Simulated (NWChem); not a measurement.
System: C2H9BS; SMILES of its parts B.CSC

Input file for NWChem:

```
start job
memory heap 200 mb stack 900 mb global 1100 mb
geometry units angstroms
  B     -0.002551     1.794145     0.287625
  H     -1.024314     2.284552    -0.166055
  H     -0.002506     1.619088     1.498045
  H      1.018071     2.287218    -0.165739
  C     -1.383066    -0.810975     0.310506
  S     -0.000098     0.014154    -0.492455
  C      1.385009    -0.807219     0.310672
  H     -1.313510    -0.677035     1.399298
  H     -1.398216    -1.875369     0.038738
  H     -2.294608    -0.321880    -0.057443
  H      1.315035    -0.673347     1.399448
  H      2.295277    -0.315753    -0.057281
  H      1.402992    -1.871602     0.039023
end
basis spherical
  B library sto-3g
  H library sto-3g
  C library sto-3g
  S library sto-3g
end
dft
  xc pbe0
  iterations 150
end
driver
  maxiter 120
end
task dft optimize
task dft freq
```

The level has its own optimisation; frequencies are unscaled.

Problem. Give the results of this calculation. (PBE0/STO-3G.) Quantities: basis functions; r B–H (Å); r B–S (Å); r C–S (Å); r C–H (Å); highest harmonic frequency (cm⁻¹); lowest (cm⁻¹); zero-point energy (kcal/mol); dipole (D).

Solution. The number of basis functions is 33 and the r B–H (Å) is 1.169. The r B–S (Å) comes out as 1.959 and the r C–S (Å) is 1.824. The r C–H (Å) is 1.097 and the highest harmonic frequency (cm⁻¹) is 3556. The lowest (cm⁻¹) comes out as 160 and the zero-point energy (kcal/mol) comes out as 77.1. The dipole (D) is 5.29.
